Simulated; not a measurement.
Polarisabilities and homonuclear dispersion coefficients (atomic units). Calculated with a radial shooting solver on a logarithmic mesh with Libxc functionals: non-relativistic Kohn-Sham, exchange-only LDA, spin-polarised, spherical densities, point nucleus; open shells are filled with parallel spins first (spin-orbit coupling, left out, can overturn this in heavy ions). Response by self-consistent Sternheimer equations with the Hartree and adiabatic exchange-only LDA kernel. For heavy and open-shell atoms this level of theory can miss by tens of per cent. "Uncoupled" leaves out the induced potential. Quadrupole and octupole values are given only where no p, d or f shell is open. The Sternheimer factor gamma scales a distant field gradient at the nucleus by 1 - gamma.

species	configuration	alpha1 (bohr^3)	alpha1, uncoupled	alpha2 (bohr^5)	alpha3 (bohr^7)	C6	C8	Sternheimer gamma	recommended alpha1
Kr	[Kr]	19.23	29.80	127.6	1869	152.1	5247	-89.8	16.78 +/- 0.02
Db+	[Rn] 5f14 6d2 7s2	76.19	159.6	-	-	900.7	-	-	-
Th+	[Rn] 6d1 7s2	127.0	272.5	-	-	1930	-	-	-
Cs+	[Xe]	17.05	29.23	103.3	1207	150.0	4836	-109	-
Ag+	[Kr] 4d10	10.75	16.77	70.44	497.2	64.03	1496	-26.4	-
Gd+	[Xe] 4f7 5d1 6s1	83.36	125.3	-	-	797.1	-	-	-

Recommended values: Schwerdtfeger and Nagle, table of static dipole polarisabilities (2023 update), measured or computed.

Beside tabulated values, note that relativity, absent from the non-relativistic runs, is large for the heavy elements.

Run times: 6 timed runs behind this needed 0.98 to 3.9 s of wall time each (median 2 s), on one thread (processor not recorded).
